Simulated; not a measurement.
Reaction (formal exchange of groups at the Si–F bond): `F[SiH2]Cl` + `C=C[Si](Cl)(Cl)Cl` → `Cl[SiH2]/C=C\[Si](Cl)(Cl)Cl` + H–F

Calculated with an electronic-structure code (gas phase, PBE0-D4/def2-TZVP geometries, no zero-point term in ΔE). CCSD(T)/CBS adds triple-zeta CCSD(T) − MP2 to the extrapolated MP2 energy (def2 sets, frozen cores). This one scheme is used for every species. Functionals use def2-TZVPP. One conformer a species, not always the lowest.

`F[SiH2]Cl`:

Cartesian coordinates in Å:
```
F -1.530 -0.098 -0.430
Si -0.035 -0.045 0.106
Cl 1.163 0.703 -1.360
H 0.394 -1.423 0.416
H 0.008 0.863 1.268
```

`C=C[Si](Cl)(Cl)Cl`:

```xyz
9

C     1.046    0.914    0.803
C    -0.189    0.482    0.572
Si   -0.615   -0.757   -0.715
Cl    1.049   -1.362   -1.720
Cl   -1.934    0.035   -2.050
Cl   -1.496   -2.385    0.135
H     1.257    1.649    1.575
H     1.895    0.553    0.232
H    -1.012    0.871    1.169
```

`Cl[SiH2]/C=C\[Si](Cl)(Cl)Cl`:

```xyz
12

Cl    1.318   -2.964    0.590
Si    0.623   -1.174    1.319
C    -0.937   -0.725    0.402
C    -1.110    0.248   -0.496
Si    0.163    1.423   -1.152
Cl    0.780    2.749    0.267
Cl    1.792    0.444   -1.877
Cl   -0.693    2.470   -2.674
H     1.675   -0.151    1.152
H     0.297   -1.371    2.751
H    -1.807   -1.336    0.648
H    -2.100    0.388   -0.931
```

H–F:

Z-matrix (Å, degrees):
```
F
H 1 0.920
```

(1) Is it downhill or uphill in electronic energy at CCSD(T)/CBS, and by how much? (Estimate.)

(2) What do these levels give: PBE-D4, CAM-B3LYP-D4, ωB97M-V, BLYP, CCSD(T)/def2-SVP, HF/CBS(def2)? (Estimate.)

Largest T1 diagnostic among the species: 0.010.

Answers

(1) The calculation gave: Uphill: ΔE = +146.6 kJ/mol.

(2) The program gave: PBE-D4 134.7, CAM-B3LYP-D4 156.2, ωB97M-V 150.9, BLYP 167.5, CCSD(T)/def2-SVP 143.6, HF/CBS(def2) 187.6 kJ/mol.

In def2-TZVPP, CCSD(T) changes the Hartree–Fock value by −36.8 kJ/mol (the triples alone add −5.7 kJ/mol) and MP2 changes it by −39.3 kJ/mol. Leaving LDA and LC-ωPBE aside and taking each functional with its dispersion term where it has one, the values, not all of them listed here, spread over 33.1 kJ/mol, from revPBE-D4 to B2PLYP. LDA lies −9.1 kJ/mol from PBE without D4.

Wall times of runs on species here (2 to 12 atoms): CCSD(T)/def2-SVP single point (4 runs), 0.15 to 4.8 s each on 2 to 4 threads, plus one NVIDIA H100 GPU for one of the runs; LC-wPBE/def2-TZVPP single point (3 runs), 1.5 to 2.8 s each on 2 to 4 threads, plus one NVIDIA H100 GPU for one of the runs; B97M-V/def2-TZVPP single point (4 runs), 0.45 to 9.5 s each on 2 to 4 threads, plus one NVIDIA H100 GPU for one of the runs; PBE0-D4/def2-TZVP vibrational analysis (3 runs), 1.2 s to 2.8 min each on 2 to 4 threads. They ran on AMD EPYC 7R13 or Arm Neoverse V2 (where recorded). Some hosts and some GPUs were shared, so the times are rough. The program was a development build.
